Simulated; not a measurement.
Program: an electronic-structure code. Geometries: PBE0-D4/def2-TZVP. ΔE: electronic, gas phase. CCSD(T)/CBS adds triple-zeta CCSD(T) − MP2 to the extrapolated MP2 energy (def2 sets, frozen cores). This one scheme is used for every species. DFT in def2-TZVPP. For Ge outer-core shells are correlated without core-valence functions, which leaves a few kJ/mol of doubt a bond. Scalar relativity is left out up to krypton. One conformer a species, not always the lowest.

Reaction (substitution at a C–Ge bond): `S=[CH][GeH3]` + `[OH][AlH2]` → `[AlH2][O]C=S` + GeH₄

```tsv
level	ΔE (kcal/mol)	difference from CCSD(T)/CBS
CAM-B3LYP-D4	-1.4	-4.9
ωB97X-V	-0.5	-4.0
ωB97M-V	0.4	-3.1
B2PLYP	0.3	-3.2
CAM-B3LYP	-1.5	-5.0
MP2/def2-TZVPP	3.4	-0.1
CCSD(T)/def2-TZVPP	2.6	-0.9
HF/def2-QZVPP	-1.7	-5.2
MP2/def2-QZVPP	3.7	0.2
CCSD/CBS(def2)	3.6	0.1
CCSD(T)/CBS	3.5	0
```

Largest T1 diagnostic among the species: 0.018.

In def2-TZVPP, CCSD(T) changes the Hartree–Fock value by +4.0 kcal/mol (the triples alone add −0.1 kcal/mol) and MP2 changes it by +4.8 kcal/mol. Leaving LDA and LC-ωPBE aside and taking each functional with its dispersion term where it has one, the values, not all of them listed here, spread over 3.3 kcal/mol, from B97M-V to PBE-QIDH. LDA lies −2.2 kcal/mol from PBE without D4. At CCSD(T), def2-SVP lies −6.4 kcal/mol from the extrapolated value and def2-TZVPP −0.9 kcal/mol.

CCSD(T)/CBS has its own doubt, a few kJ/mol and more with outer-core shells, so smaller differences from it don't rank the levels.

Wall-clock times of runs on species here (5 to 7 atoms): CCSD(T)/def2-SVP single point (4 runs), 0.51 to 3.7 s each; B3LYP-D4/def2-TZVPP single point (4 runs), 0.85 to 4.7 s each; PBE0-D4/def2-TZVP relaxation (4 runs), 2.5 to 96 s each; CCSD(T)/def2-QZVPP single point (2 runs), 30 to 33 s each. They ran on 2 threads of AMD EPYC 9R45 or Arm Neoverse V1 (where recorded). Some hosts were shared, and the program was a development build.
